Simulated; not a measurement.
The numbers below are computed, except where a source is named.
The americium ion Am22+, configuration [Xe] 4f14 5d5. Level of theory: scalar-relativistic Kohn-Sham, LDA (Slater exchange, VWN5 correlation), spin-polarised, spherical densities, finite nucleus; open shells are filled with parallel spins first (spin-orbit coupling, left out, can overturn this in heavy ions); Fermi nuclear charge, rms radius 5.9048 fm (a radial shooting solver on a logarithmic mesh with Libxc functionals).

Unscreened Slater integrals over Kohn-Sham orbitals (eV). They are taken over the spin-up orbitals.

F0(5d,5d): 33.155
F2(5d,5d): 17.680
F4(5d,5d): 12.222
F0(5d,5p): 34.661
F2(5d,5p): 18.382
G1(5d,5p): 23.105
G3(5d,5p): 14.731
F0(5d,5s): 36.006
G2(5d,5s): 16.652
F0(5d,4f): 41.411
F2(5d,4f): 12.260
F4(5d,4f): 6.1755
G1(5d,4f): 3.5371
G3(5d,4f): 3.7831
G5(5d,4f): 3.1923
F0(5p,5p): 36.488
F2(5p,5p): 19.720
F0(5p,5s): 38.160
G1(5p,5s): 25.322
F0(5p,4f): 44.668
F2(5p,4f): 14.451
G2(5p,4f): 4.4294
G4(5p,4f): 4.1279
F0(5s,5s): 40.219
F0(5s,4f): 48.310
G3(5s,4f): 5.6296
F0(4f,4f): 74.867
F2(4f,4f): 38.879
F4(4f,4f): 25.170
F6(4f,4f): 18.349

Derived for the open shells (J is the average intra-shell exchange parameter used in DFT+U). 5d: Racah B = F2/49 - 5 F4/441 = 0.2222 eV, C = 35 F4/441 = 0.9700 eV, C/B = 4.36, F4/F2 = 0.691, J = (F2 + F4)/14 = 2.136 eV.

Timing: the run behind this needed 0.25 s (wall time) on one thread (processor not recorded).
